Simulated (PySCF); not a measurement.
PySCF input for F3Fe, SMILES [F][Fe+]([F])[F] (connectivity only; charge and spin as stated), charge +1, multiplicity 5, PBE/def2-TZVPD. The structure is a stationary point at PBE0-D3(BJ)/def2-SVP. The spin state was assumed, not searched.

```python
import numpy as np
from pyscf import gto, scf, dft, lo
from pyscf.data import radii
from pyscf.prop.polarizability import uks as pol

mol = gto.M(
    atom='''
    Fe   -0.00000000    0.00000000    0.13673352
    F     0.00000000    0.00000000   -1.50990568
    F     0.00000000   -1.60520251    0.55744888
    F     0.00000000    1.60520251    0.55744888
    ''',
    basis='def2-TZVPD',
    charge=1,
    spin=4,
    max_memory=1600,
    verbose=4,
)
mf = dft.UKS(mol, xc='pbe').density_fit(auxbasis='def2-universal-jkfit')
mf.grids.level = 3
mf.conv_tol = 1e-10
mf.max_cycle = 100
mf.kernel()
fine, coarse = mf.grids, dft.Grids(mol).set(level=1).build(with_non0tab=True)
for _ in range(3):  # follow internal instabilities
    mf.grids = coarse
    mo, _, stable, _ = mf.stability(return_status=True, nroots=4)
    mf.grids = fine
    if stable:
        break
    mf.kernel(mf.make_rdm1(mo, mf.mo_occ))
mf.analyze()

# [left out here: the lines that compute and print the populations, bond orders and multipoles]
```

Log of the run:

```
[...]
spin_pop of  1 F 3dz^2    -0.00007
spin_pop of  1 F 3dxz     -0.00017
spin_pop of  1 F 3dx2-y2    0.00001
spin_pop of  1 F 4dxy      0.00006
spin_pop of  1 F 4dyz     -0.00000
spin_pop of  1 F 4dz^2     0.00025
spin_pop of  1 F 4dxz      0.00017
spin_pop of  1 F 4dx2-y2    0.00003
spin_pop of  1 F 5dxy      0.00013
spin_pop of  1 F 5dyz      0.00004
spin_pop of  1 F 5dz^2     0.00019
spin_pop of  1 F 5dxz      0.00018
spin_pop of  1 F 5dx2-y2    0.00007
spin_pop of  1 F 4f-3      0.00000
spin_pop of  1 F 4f-2     -0.00000
spin_pop of  1 F 4f-1     -0.00001
spin_pop of  1 F 4f+0     -0.00001
spin_pop of  1 F 4f+1     -0.00001
spin_pop of  1 F 4f+2      0.00000
spin_pop of  1 F 4f+3      0.00000
spin_pop of  2 F 1s       -0.00000
spin_pop of  2 F 2s        0.00343
spin_pop of  2 F 3s        0.00082
spin_pop of  2 F 4s        0.00003
spin_pop of  2 F 5s        0.00018
spin_pop of  2 F 6s        0.00014
spin_pop of  2 F 2px       0.17938
spin_pop of  2 F 2py       0.08499
spin_pop of  2 F 2pz       0.01323
spin_pop of  2 F 3px       0.00084
spin_pop of  2 F 3py       0.00051
spin_pop of  2 F 3pz       0.00063
spin_pop of  2 F 4px      -0.00002
spin_pop of  2 F 4py       0.00031
spin_pop of  2 F 4pz      -0.00001
spin_pop of  2 F 5px       0.00013
spin_pop of  2 F 5py       0.00025
spin_pop of  2 F 5pz       0.00007
spin_pop of  2 F 3dxy     -0.00017
spin_pop of  2 F 3dyz     -0.00008
spin_pop of  2 F 3dz^2    -0.00002
spin_pop of  2 F 3dxz     -0.00001
spin_pop of  2 F 3dx2-y2   -0.00007
spin_pop of  2 F 4dxy      0.00009
spin_pop of  2 F 4dyz      0.00008
spin_pop of  2 F 4dz^2     0.00007
spin_pop of  2 F 4dxz      0.00005
spin_pop of  2 F 4dx2-y2    0.00018
spin_pop of  2 F 5dxy      0.00013
spin_pop of  2 F 5dyz      0.00010
spin_pop of  2 F 5dz^2     0.00008
spin_pop of  2 F 5dxz      0.00012
spin_pop of  2 F 5dx2-y2    0.00024
spin_pop of  2 F 4f-3     -0.00001
spin_pop of  2 F 4f-2     -0.00000
spin_pop of  2 F 4f-1     -0.00000
spin_pop of  2 F 4f+0      0.00000
spin_pop of  2 F 4f+1      0.00000
spin_pop of  2 F 4f+2     -0.00001
spin_pop of  2 F 4f+3     -0.00001
spin_pop of  3 F 1s       -0.00000
spin_pop of  3 F 2s        0.00343
spin_pop of  3 F 3s        0.00082
spin_pop of  3 F 4s        0.00003
spin_pop of  3 F 5s        0.00018
spin_pop of  3 F 6s        0.00014
spin_pop of  3 F 2px       0.17938
spin_pop of  3 F 2py       0.08499
spin_pop of  3 F 2pz       0.01323
spin_pop of  3 F 3px       0.00084
spin_pop of  3 F 3py       0.00051
spin_pop of  3 F 3pz       0.00063
spin_pop of  3 F 4px      -0.00002
spin_pop of  3 F 4py       0.00031
spin_pop of  3 F 4pz      -0.00001
spin_pop of  3 F 5px       0.00013
spin_pop of  3 F 5py       0.00025
spin_pop of  3 F 5pz       0.00007
spin_pop of  3 F 3dxy     -0.00017
spin_pop of  3 F 3dyz     -0.00008
spin_pop of  3 F 3dz^2    -0.00002
spin_pop of  3 F 3dxz     -0.00001
spin_pop of  3 F 3dx2-y2   -0.00007
spin_pop of  3 F 4dxy      0.00009
spin_pop of  3 F 4dyz      0.00008
spin_pop of  3 F 4dz^2     0.00007
spin_pop of  3 F 4dxz      0.00005
spin_pop of  3 F 4dx2-y2    0.00018
spin_pop of  3 F 5dxy      0.00013
spin_pop of  3 F 5dyz      0.00010
spin_pop of  3 F 5dz^2     0.00008
spin_pop of  3 F 5dxz      0.00012
spin_pop of  3 F 5dx2-y2    0.00024
spin_pop of  3 F 4f-3     -0.00001
spin_pop of  3 F 4f-2     -0.00000
spin_pop of  3 F 4f-1     -0.00000
spin_pop of  3 F 4f+0      0.00000
spin_pop of  3 F 4f+1      0.00000
spin_pop of  3 F 4f+2     -0.00001
spin_pop of  3 F 4f+3     -0.00001
 ** Mulliken Spin Density (per atom)  **
spin density of  0 Fe =      3.10955
spin density of  1 F =      0.31911
spin density of  2 F =      0.28567
spin density of  3 F =      0.28567
 ** Mulliken pop alpha/beta on meta-lowdin orthogonal AOs **
 ** Mulliken pop       alpha | beta **
pop of  0 Fe 1s        1.00000 | 1.00000
pop of  0 Fe 2s        0.99988 | 0.99989
pop of  0 Fe 3s        0.99990 | 0.99980
pop of  0 Fe 4s        0.14327 | 0.08854
pop of  0 Fe 5s        0.00307 | 0.00059
pop of  0 Fe 6s        0.00231 | 0.00095
pop of  0 Fe 2px       0.99998 | 0.99999
pop of  0 Fe 2py       0.99998 | 0.99998
pop of  0 Fe 2pz       0.99998 | 0.99998
pop of  0 Fe 3px       0.99992 | 0.99998
pop of  0 Fe 3py       0.99984 | 0.99990
pop of  0 Fe 3pz       0.99985 | 0.99990
pop of  0 Fe 4px       0.00261 | 0.00251
pop of  0 Fe 4py       0.00170 | 0.00112
pop of  0 Fe 4pz       0.00169 | 0.00157
pop of  0 Fe 5px       0.00144 | 0.00099
pop of  0 Fe 5py       0.00225 | 0.00162
pop of  0 Fe 5pz       0.00157 | 0.00120
pop of  0 Fe 6px       0.00056 | 0.00053
pop of  0 Fe 6py       0.00039 | 0.00038
pop of  0 Fe 6pz       0.00030 | 0.00035
pop of  0 Fe 3dxy      0.99395 | 0.31604
pop of  0 Fe 3dyz      0.99146 | 0.34854
pop of  0 Fe 3dz^2     0.67019 | 0.30511
pop of  0 Fe 3dxz      0.99472 | 0.24938
pop of  0 Fe 3dx2-y2    0.82053 | 0.21668
pop of  0 Fe 4dxy      0.00365 | 0.00005
pop of  0 Fe 4dyz      0.00411 | 0.00021
pop of  0 Fe 4dz^2     0.00160 | 0.00040
pop of  0 Fe 4dxz      0.00343 | 0.00001
pop of  0 Fe 4dx2-y2    0.00178 | 0.00020
pop of  0 Fe 5dxy      0.00056 | 0.00056
pop of  0 Fe 5dyz      0.00073 | 0.00092
pop of  0 Fe 5dz^2     0.00020 | 0.00022
pop of  0 Fe 5dxz      0.00046 | 0.00042
pop of  0 Fe 5dx2-y2    0.00024 | 0.00009
pop of  0 Fe 6dxy      0.00027 | 0.00040
pop of  0 Fe 6dyz      0.00050 | 0.00054
pop of  0 Fe 6dz^2     0.00035 | 0.00028
pop of  0 Fe 6dxz      0.00016 | 0.00025
pop of  0 Fe 6dx2-y2    0.00040 | 0.00014
pop of  0 Fe 4f-3      0.00009 | 0.00010
pop of  0 Fe 4f-2      0.00002 | 0.00001
pop of  0 Fe 4f-1      0.00016 | 0.00015
pop of  0 Fe 4f+0      0.00011 | 0.00013
pop of  0 Fe 4f+1      0.00006 | 0.00005
pop of  0 Fe 4f+2      0.00008 | 0.00008
pop of  0 Fe 4f+3      0.00008 | 0.00009
pop of  1 F 1s        0.99998 | 0.99998
pop of  1 F 2s        0.97184 | 0.96836
pop of  1 F 3s        0.00104 | 0.00060
pop of  1 F 4s        0.00008 | 0.00008
pop of  1 F 5s        0.00027 | 0.00009
pop of  1 F 6s        0.00021 | 0.00007
pop of  1 F 2px       0.99517 | 0.78830
pop of  1 F 2py       0.99693 | 0.89494
pop of  1 F 2pz       0.79186 | 0.78910
pop of  1 F 3px       0.00125 | 0.00024
pop of  1 F 3py       0.00091 | 0.00032
pop of  1 F 3pz       0.00065 | 0.00025
pop of  1 F 4px       0.00005 | 0.00009
pop of  1 F 4py       0.00010 | 0.00009
pop of  1 F 4pz       0.00053 | 0.00032
pop of  1 F 5px       0.00023 | 0.00010
pop of  1 F 5py       0.00023 | 0.00011
pop of  1 F 5pz       0.00042 | 0.00024
pop of  1 F 3dxy      0.00000 | 0.00000
pop of  1 F 3dyz      0.00110 | 0.00130
pop of  1 F 3dz^2     0.00197 | 0.00205
pop of  1 F 3dxz      0.00125 | 0.00141
pop of  1 F 3dx2-y2    0.00002 | 0.00001
pop of  1 F 4dxy      0.00006 | 0.00000
pop of  1 F 4dyz      0.00055 | 0.00055
pop of  1 F 4dz^2     0.00088 | 0.00063
pop of  1 F 4dxz      0.00085 | 0.00068
pop of  1 F 4dx2-y2    0.00006 | 0.00003
pop of  1 F 5dxy      0.00013 | 0.00001
pop of  1 F 5dyz      0.00029 | 0.00025
pop of  1 F 5dz^2     0.00037 | 0.00018
pop of  1 F 5dxz      0.00061 | 0.00043
pop of  1 F 5dx2-y2    0.00012 | 0.00005
pop of  1 F 4f-3      0.00000 | 0.00000
pop of  1 F 4f-2      0.00000 | 0.00000
pop of  1 F 4f-1      0.00002 | 0.00003
pop of  1 F 4f+0      0.00002 | 0.00004
pop of  1 F 4f+1      0.00001 | 0.00003
pop of  1 F 4f+2      0.00000 | 0.00000
pop of  1 F 4f+3      0.00000 | 0.00000
pop of  2 F 1s        0.99998 | 0.99998
pop of  2 F 2s        0.97139 | 0.96796
pop of  2 F 3s        0.00160 | 0.00077
pop of  2 F 4s        0.00009 | 0.00006
pop of  2 F 5s        0.00027 | 0.00009
pop of  2 F 6s        0.00020 | 0.00006
pop of  2 F 2px       0.99471 | 0.81534
pop of  2 F 2py       0.90147 | 0.81647
pop of  2 F 2pz       0.90619 | 0.89297
pop of  2 F 3px       0.00125 | 0.00041
pop of  2 F 3py       0.00084 | 0.00033
pop of  2 F 3pz       0.00103 | 0.00040
pop of  2 F 4px       0.00005 | 0.00007
pop of  2 F 4py       0.00070 | 0.00039
pop of  2 F 4pz       0.00009 | 0.00010
pop of  2 F 5px       0.00025 | 0.00012
pop of  2 F 5py       0.00045 | 0.00021
pop of  2 F 5pz       0.00020 | 0.00013
pop of  2 F 3dxy      0.00122 | 0.00139
pop of  2 F 3dyz      0.00132 | 0.00140
pop of  2 F 3dz^2     0.00055 | 0.00057
pop of  2 F 3dxz      0.00006 | 0.00007
pop of  2 F 3dx2-y2    0.00139 | 0.00146
pop of  2 F 4dxy      0.00086 | 0.00077
pop of  2 F 4dyz      0.00072 | 0.00064
pop of  2 F 4dz^2     0.00033 | 0.00026
pop of  2 F 4dxz      0.00009 | 0.00004
pop of  2 F 4dx2-y2    0.00068 | 0.00050
pop of  2 F 5dxy      0.00060 | 0.00047
pop of  2 F 5dyz      0.00040 | 0.00029
pop of  2 F 5dz^2     0.00022 | 0.00014
pop of  2 F 5dxz      0.00015 | 0.00003
pop of  2 F 5dx2-y2    0.00038 | 0.00015
pop of  2 F 4f-3      0.00001 | 0.00002
pop of  2 F 4f-2      0.00000 | 0.00000
pop of  2 F 4f-1      0.00001 | 0.00001
pop of  2 F 4f+0      0.00001 | 0.00001
pop of  2 F 4f+1      0.00000 | 0.00000
pop of  2 F 4f+2      0.00001 | 0.00002
pop of  2 F 4f+3      0.00001 | 0.00002
pop of  3 F 1s        0.99998 | 0.99998
pop of  3 F 2s        0.97139 | 0.96796
pop of  3 F 3s        0.00160 | 0.00077
pop of  3 F 4s        0.00009 | 0.00006
pop of  3 F 5s        0.00027 | 0.00009
pop of  3 F 6s        0.00020 | 0.00006
pop of  3 F 2px       0.99471 | 0.81534
pop of  3 F 2py       0.90147 | 0.81647
pop of  3 F 2pz       0.90619 | 0.89297
pop of  3 F 3px       0.00125 | 0.00041
pop of  3 F 3py       0.00084 | 0.00033
pop of  3 F 3pz       0.00103 | 0.00040
pop of  3 F 4px       0.00005 | 0.00007
pop of  3 F 4py       0.00070 | 0.00039
pop of  3 F 4pz       0.00009 | 0.00010
pop of  3 F 5px       0.00025 | 0.00012
pop of  3 F 5py       0.00045 | 0.00021
pop of  3 F 5pz       0.00020 | 0.00013
pop of  3 F 3dxy      0.00122 | 0.00139
pop of  3 F 3dyz      0.00132 | 0.00140
pop of  3 F 3dz^2     0.00055 | 0.00057
pop of  3 F 3dxz      0.00006 | 0.00007
pop of  3 F 3dx2-y2    0.00139 | 0.00146
pop of  3 F 4dxy      0.00086 | 0.00077
pop of  3 F 4dyz      0.00072 | 0.00064
pop of  3 F 4dz^2     0.00033 | 0.00026
pop of  3 F 4dxz      0.00009 | 0.00004
pop of  3 F 4dx2-y2    0.00068 | 0.00050
pop of  3 F 5dxy      0.00060 | 0.00047
pop of  3 F 5dyz      0.00040 | 0.00029
pop of  3 F 5dz^2     0.00022 | 0.00014
pop of  3 F 5dxz      0.00015 | 0.00003
pop of  3 F 5dx2-y2    0.00038 | 0.00015
pop of  3 F 4f-3      0.00001 | 0.00002
pop of  3 F 4f-2      0.00000 | 0.00000
pop of  3 F 4f-1      0.00001 | 0.00001
pop of  3 F 4f+0      0.00001 | 0.00001
pop of  3 F 4f+1      0.00000 | 0.00000
pop of  3 F 4f+2      0.00001 | 0.00002
pop of  3 F 4f+3      0.00001 | 0.00002
In total            28.00000 | 24.00000
 [note: PySCF takes these on meta-Lowdin orbitals]
 ** Mulliken atomic charges   ( Nelec_alpha | Nelec_beta ) **
charge of  0Fe =      1.80881  (    13.65037     10.54082 )
charge of  1F =     -0.22106  (     4.77008      4.45097 )
charge of  2F =     -0.29388  (     4.78977      4.50410 )
charge of  3F =     -0.29388  (     4.78977      4.50410 )

WARN: System has nonzero charge 1; the dipole moment is origin-dependent.
Location of origin: [0. 0. 0.]

Dipole moment(X, Y, Z, Debye):  0.00000, -0.00000,  1.01242
Mulliken charges [ 1.8771 -0.2821 -0.2975 -0.2975] spin [3.1852 0.3036 0.2556 0.2556]
lowdin charges [ 1.3131 -0.0729 -0.1201 -0.1201] spin [3.1244 0.3154 0.2801 0.2801]
meta_lowdin charges [ 1.8088 -0.2211 -0.2939 -0.2939] spin [3.1096 0.3191 0.2857 0.2857]
bond order Fe1-F2: Mayer 1.021, Wiberg (Lowdin) 1.762
bond order Fe1-F3: Mayer 0.886, Wiberg (Lowdin) 1.694
bond order F2-F3: Mayer 0.089, Wiberg (Lowdin) 0.239
bond order Fe1-F4: Mayer 0.886, Wiberg (Lowdin) 1.694
bond order F2-F4: Mayer 0.089, Wiberg (Lowdin) 0.239
bond order F3-F4: Mayer 0.148, Wiberg (Lowdin) 0.208
dipole / D [ 0.     -0.      1.0124] traceless quadrupole (Buckingham) / D A [[ 1.4571  0.      0.    ]
 [ 0.     -2.2082 -0.    ]
 [ 0.     -0.      0.7511]]
ESP charges [ 1.2506 -0.078  -0.0863 -0.0863]
Isotropic polarizability 28.5748912759
Polarizability anisotropy 20.9115299318
```

Self-consistency was reached.
